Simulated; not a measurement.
Reactions of CH9NSi2, SMILES `[SiH3]CN[SiH3]`.

Program: an electronic-structure code. Geometries: PBE0-D4/def2-TZVP. ΔE: electronic, gas phase. CCSD(T)/CBS adds triple-zeta CCSD(T) − MP2 to the extrapolated MP2 energy (def2 sets, frozen cores). One conformer a species, not always the lowest.

**Question.** Order these by ΔE at CCSD(T)/CBS, lowest first. (Best estimate.)
A. `[SiH3]CN[SiH3]` + `NC([SiH3])S` → `NC([SiH3])S[SiH3]` + `NC[SiH3]`
B. `[SiH3]CN[SiH3]` → `CN([SiH3])[SiH3]`
C. `[SiH3]CN[SiH3]` + `NC(O)(F)F` → `NC(F)(F)O[SiH3]` + `NC[SiH3]`

**Answer.** B (-0.71 eV), C (-0.41 eV), A (-0.15 eV).

Largest T1 diagnostic: 0.012, for `NC([SiH3])S[SiH3]`.

Wall-clock times of runs on species here: PBE0-D4/def2-TZVP vibrational analysis (4 runs), 81 s to 2.6 min each. They ran on 2 to 4 threads of various Arm Neoverse and Intel Xeon processors. Shared hosts; development build.
